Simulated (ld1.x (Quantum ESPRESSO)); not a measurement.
C PAW: all-electron and pseudo phase curves

| Item | Value |
| --- | --- |
| Element | carbon |
| Generator | ld1.x (Quantum ESPRESSO) 7.5 |
| Type | PAW |
| Functional | PBEsol |
| Relativity | scalar-relativistic |
| Frozen core | [He] |
| Valence charge | 4 |
| Reference configuration | 2s1.5 2p2.5 |
| Partial waves | 2s (bound): rcut 1.00, rcutus 1.05 bohr; 2s channel at -0.65 Ry: rcut 1.00, rcutus 1.05 bohr; 2p (bound): rcut 2.15, rcutus 2.95 bohr; 2p channel at 0.45 Ry: rcut 2.15, rcutus 2.95 bohr |
| Local potential | all-electron potential smoothed inside 1.10 bohr (lloc = -2) |
| Core correction | Bessel-smoothed model core inside 0.60 bohr |
| Augmentation charge | PSQ, inside the norm-conserving radii |

The phase is arctan(r·u′/u) with u = r·R(r), unwrapped; energies in Ry, scanned from -3 to 5 Ry. A pole is an energy at which the radial function vanishes at the test radius. The pseudo phase is shifted by a multiple of π to meet the all-electron one at the reference energy, and phase errors are pseudo minus all-electron; the curves can meet again beyond the range given. Levels narrower than the energy grid can be missing from the lists of poles.

| channel | radius (bohr) | reference energy (Ry) | poles, all-electron | poles, pseudo | unbroken range about the reference energy with phases within 0.05 rad | phase error 1 Ry above the reference energy (rad) |
| --- | --- | --- | --- | --- | --- | --- |
| s | 3.20 | -1.02 | -0.91, 2.66 | -0.91, 2.65 | the whole range | -0.000 |
| p | 3.20 | -0.40 | -0.23, 2.77 | -0.24, 0.93 | -0.5 to 0.6 | -0.028 |

The ghost test of this file was not conclusive. Its overlap operator is not positive definite in a basis up to 400 Ry (lowest eigenvalue p -1.02), so the file is unfit for use: the generalised eigenproblem breaks down once the basis is large enough, and its test numbers describe a broken file.

Phases in the s channel:

| E (Ry) | all-electron | pseudo |
| --- | --- | --- |
| -3.00 | 1.376 | 1.376 |
| -2.52 | 1.353 | 1.353 |
| -2.04 | 1.317 | 1.317 |
| -1.56 | 1.236 | 1.236 |
| -1.08 | -0.556 | -0.557 |
| -0.60 | -1.779 | -1.779 |
| -0.12 | -1.938 | -1.938 |
| 0.36 | -2.244 | -2.244 |
| 0.84 | -3.398 | -3.399 |
| 1.32 | -4.318 | -4.319 |
| 1.80 | -4.555 | -4.556 |
| 2.28 | -4.659 | -4.659 |
| 2.76 | -4.725 | -4.725 |
| 3.24 | -4.780 | -4.781 |
| 3.72 | -4.840 | -4.841 |
| 4.20 | -4.929 | -4.931 |
| 4.68 | -5.124 | -5.134 |

The run behind this took 2.7 s on one thread (processor not recorded).
